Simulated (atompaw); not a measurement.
## tantalum: PAW (atompaw) pseudisation with PBE, scalar-relativistic reference atom.

atompaw 4.2.0.5 input, output lines left out:

```
Ta 73
GGA-PBE scalarrelativistic loggrid 2001 logderivrange -8 5 326
6 6 5 4 0 0
6 0 1.5
6 1 0
5 2 3
0 0 0
c
c
c
c
v
v
c
c
c
v
v
c
c
v
c
2
2.20 1.80 1.65 1.50
n
n
y
0.6
n
modrrkj vanderbiltortho sinc
3 0 ultrasoft
1.30
2.20
1.50
2.20
2.20
2.20
```

Q: Is a potential produced?

A: No. atompaw 4.2.0.5 stopped with "atompaw: The overlap operator has at least one negative eigenvalue!": the overlap operator built from these waves and projectors is not positive definite.

Time and hardware: the atompaw run behind this lasted 39 s of wall time on one thread (processor not recorded).
